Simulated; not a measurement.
Reaction (ligand exchange at the Si–N bond): `NCN[SiH2]N` + `N[SiH](F)S` → `N[SiH2]S[SiH](N)F` + `NCN`

Gas-phase electronic energies from the program, PBE0-D4/def2-TZVP geometries. CBS: MP2 limit from def2 TZ/QZ plus the TZ coupled-cluster correction, frozen cores. Each species was taken in one conformer, which may not be the lowest.

`NCN[SiH2]N`:

```xyz
14

N     1.156   -0.957   -2.039
C     0.768    0.040   -1.060
N     0.362   -0.602    0.156
Si   -0.987   -0.159    1.118
N    -0.967    1.279    2.056
H     0.353   -1.515   -2.304
H     1.530   -0.523   -2.874
H     1.635    0.701   -0.917
H    -0.067    0.685   -1.381
H     1.053   -1.247    0.509
H    -2.134    0.037    0.191
H    -1.150   -1.295    2.059
H    -0.350    1.391    2.843
H    -1.202    2.167    1.644
```

`N[SiH](F)S`:

```xyz
8

N     0.817   -0.639    0.929
Si   -0.394    0.186    0.089
F    -1.605   -0.712   -0.450
S     0.539    1.023   -1.623
H     0.763   -0.802    1.920
H     1.485   -1.236    0.471
H    -1.014    1.155    1.014
H    -0.591    1.024   -2.350
```

`N[SiH2]S[SiH](N)F`:

Cartesian coordinates in Å:
```
N -1.079 0.702 1.531
Si -1.647 0.507 -0.066
S -0.984 -1.261 -1.137
Si 1.047 -1.197 -0.587
N 1.590 0.423 -0.599
F 1.315 -1.697 0.909
H -0.098 0.908 1.648
H -1.393 0.060 2.243
H -1.247 1.696 -0.853
H -3.120 0.350 -0.045
H 1.767 -2.165 -1.444
H 2.501 0.650 -0.231
H 1.346 1.023 -1.371
```

`NCN`:

```xyz
9

N     0.703    0.709    0.895
C     0.437   -0.156   -0.226
N    -0.968   -0.191   -0.616
H     0.255    1.605    0.743
H     0.319    0.323    1.748
H     0.850   -1.143    0.023
H     0.998    0.214   -1.089
H    -1.080   -0.629   -1.523
H    -1.513   -0.732    0.045
```

| species | CCSD/def2-TZVPP energy (Eh) |
| --- | --- |
| `NCN[SiH2]N` | -496.52717 |
| `N[SiH](F)S` | -843.71596 |
| `N[SiH2]S[SiH](N)F` | -1189.29530 |
| `NCN` | -150.95083 |

Task: Work out ΔE.

Result: ΔE = (-1189.29530) + (-150.95083) − (-496.52717) − (-843.71596) = -0.00300 Eh = -1.9 kcal/mol. CCSD(T)/CBS gives -3.0 kcal/mol.

Largest T1 diagnostic among the species: 0.011.

In def2-TZVPP, CCSD(T) changes the Hartree–Fock value by −2.8 kcal/mol (the triples alone add −0.8 kcal/mol) and MP2 changes it by −3.4 kcal/mol. The D4 term adds −2.4 kcal/mol with B3LYP and −1.3 kcal/mol with PBE0; it sums over pairs of atoms, weighted by their polarisabilities, and B3LYP, whose exchange is more repulsive, gets the larger term.

B3LYP here is the variant with VWN-RPA as its local correlation; programs differ in this.

Wall times of runs on species here (8 to 14 atoms): PBE0-D4/def2-TZVPP single point (4 runs), 1.6 to 3.2 s each on 2 to 4 threads, plus one NVIDIA H100 GPU for one of the runs; PBE0-D4/def2-TZVP relaxation (4 runs), 14 to 36 s each on 2 to 4 threads, plus one NVIDIA H100 GPU for one of the runs; CCSD(T)/def2-TZVPP single point (4 runs), 4 s to 4.5 min each on 2 to 4 threads, plus one NVIDIA H100 GPU for one of the runs; PBE0-D4/def2-TZVP vibrational analysis (2 runs), 65 to 95 s each on 2 threads. They ran on various AMD EPYC and Arm Neoverse processors. The hosts and some GPUs were shared, and the program was a development build.
